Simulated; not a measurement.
Tc4+, 39 electrons, occupied as [Kr] 4d3 (the NIST ground configuration).

Method: Dirac Kohn-Sham, exchange-only PBE, spin-unpolarised, spherical densities, point nucleus; open shells fill j = l - 1/2 first; computed with a radial shooting solver on a logarithmic mesh with Libxc functionals.

Energy parts (eV):
part                   energy
total             -116486.924
kinetic            121063.727
electron-nucleus  -279779.246
Hartree             45630.155
exchange            -3401.560

Orbitals (lengths in bohr, moments of r in powers of bohr; r(90%) holds 90 % of the orbital's charge):
[
 {"orbital": "1s1/2", "occ.": "2", "eigenvalue (eV)": "-20905.62", "<1/r>": "44.71", "r(90%)": "0.0614", "<r^2>": "0.001586", "small-component weight": "2.46e-02"},
 {"orbital": "2s1/2", "occ.": "2", "eigenvalue (eV)": "-3021.696", "<1/r>": "10.20", "r(90%)": "0.231", "<r^2>": "0.02632", "small-component weight": "5.07e-03"},
 {"orbital": "2p1/2", "occ.": "2", "eigenvalue (eV)": "-2790.035", "<1/r>": "10.18", "r(90%)": "0.208", "<r^2>": "0.01983", "small-component weight": "5.08e-03"},
 {"orbital": "2p3/2", "occ.": "4", "eigenvalue (eV)": "-2671.760", "<1/r>": "9.668", "r(90%)": "0.214", "<r^2>": "0.02119", "small-component weight": "4.91e-03"},
 {"orbital": "3s1/2", "occ.": "2", "eigenvalue (eV)": "-563.9531", "<1/r>": "3.508", "r(90%)": "0.613", "<r^2>": "0.1975", "small-component weight": "1.37e-03"},
 {"orbital": "3p1/2", "occ.": "2", "eigenvalue (eV)": "-474.9720", "<1/r>": "3.408", "r(90%)": "0.618", "<r^2>": "0.1948", "small-component weight": "1.32e-03"},
 {"orbital": "3p3/2", "occ.": "4", "eigenvalue (eV)": "-455.1810", "<1/r>": "3.285", "r(90%)": "0.633", "<r^2>": "0.2048", "small-component weight": "1.27e-03"},
 {"orbital": "3d3/2", "occ.": "4", "eigenvalue (eV)": "-297.8190", "<1/r>": "3.103", "r(90%)": "0.633", "<r^2>": "0.1890", "small-component weight": "1.15e-03"},
 {"orbital": "3d5/2", "occ.": "6", "eigenvalue (eV)": "-294.0117", "<1/r>": "3.071", "r(90%)": "0.638", "<r^2>": "0.1922", "small-component weight": "1.14e-03"},
 {"orbital": "4s1/2", "occ.": "2", "eigenvalue (eV)": "-117.6437", "<1/r>": "1.315", "r(90%)": "1.51", "<r^2>": "1.231", "small-component weight": "3.29e-04"},
 {"orbital": "4p1/2", "occ.": "2", "eigenvalue (eV)": "-91.1745", "<1/r>": "1.203", "r(90%)": "1.65", "<r^2>": "1.443", "small-component weight": "2.84e-04"},
 {"orbital": "4p3/2", "occ.": "4", "eigenvalue (eV)": "-88.0661", "<1/r>": "1.169", "r(90%)": "1.69", "<r^2>": "1.512", "small-component weight": "2.73e-04"},
 {"orbital": "4d3/2", "occ.": "3", "eigenvalue (eV)": "-48.0558", "<1/r>": "0.9091", "r(90%)": "2.22", "<r^2>": "2.444", "small-component weight": "1.76e-04"},
 {"orbital": "4d5/2", "occ.": "0", "eigenvalue (eV)": "-47.6732", "<1/r>": "0.9015", "r(90%)": "2.23", "<r^2>": "2.480", "small-component weight": "1.74e-04"},
 {"orbital": "5s1/2", "occ.": "0", "eigenvalue (eV)": "-37.5780", "<1/r>": "0.5312", "r(90%)": "3.50", "<r^2>": "6.779", "small-component weight": "7.69e-05"},
 {"orbital": "5p1/2", "occ.": "0", "eigenvalue (eV)": "-30.7535", "<1/r>": "0.4733", "r(90%)": "3.92", "<r^2>": "8.497", "small-component weight": "6.42e-05"},
 {"orbital": "5p3/2", "occ.": "0", "eigenvalue (eV)": "-30.1985", "<1/r>": "0.4646", "r(90%)": "3.98", "<r^2>": "8.782", "small-component weight": "6.27e-05"}
]

The highest occupied level is 4d3/2 at -48.056 eV. Summed over all electrons, <r^2> = 22.42 bohr^2, which gives a Langevin (diamagnetic) susceptibility term of -17.8 x 10^-6 cm^3/mol. The density falls to 0.001 e/bohr^3 at r = 3.06 bohr. For comparison, the ionisation energy in NIST's Atomic Spectra Database is 57 eV (theoretical). In exact Kohn-Sham theory the highest level is minus the ionisation energy, but local and semilocal functionals leave it too shallow, through self-interaction and a potential that decays too fast; potentials with the right tail come closer.

Beside tabulated values, note that spin-unpolarised runs miss the spin-polarisation part of the exchange energy of open shells.

The calculation behind this took 0.12 s of wall time on one thread (processor not recorded).
